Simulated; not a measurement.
The structure below was handed to an optimiser as a first guess. Sn2H2, start arrangement: one intended bridge.

```xyz
4

Sn    -0.0874     0.0000    -2.1072
Sn    -0.0874     0.0000     0.6728
H     -0.9374     0.0000     2.1518
H      1.1121     0.0000    -0.7172
```
Charge 0, spin multiplicity 1.

Question: Describe the outcome of relaxing it with PBE/def2-TZVP with def2 ECPs, restricted as run.

Answer: After 9 energy evaluations the energy has fallen by 33.4 kcal/mol and the network of the start is kept, and the end is planar, 4 bonds (1 H with 2 neighbours, 1 Sn with 2 neighbours, 1 Sn with 3 neighbours). The end point (Cs): minimum.

Final geometry:
```xyz
4

Sn     0.0678     0.0000    -2.1059
Sn    -0.7205     0.0000     0.3921
H     -0.4199     0.0000     2.1067
H      1.0725     0.0000    -0.3927
```

Another start of this set ends 13.8 kcal/mol lower at this level (three-dimensional, 5 bonds (2 H with 2 neighbours, 2 Sn with 3 neighbours); C2v). Spin–orbit coupling is left out, which matters for heavy atoms. Bonds are judged by distance (1.2 times the sum of covalent radii, 1.32 for bridging hydrogen, 1.5 where pieces are held stiffly; atoms across a flat four-ring of two O, N, S or halogen bridges, and doubly bridged s-block atoms, are not joined).
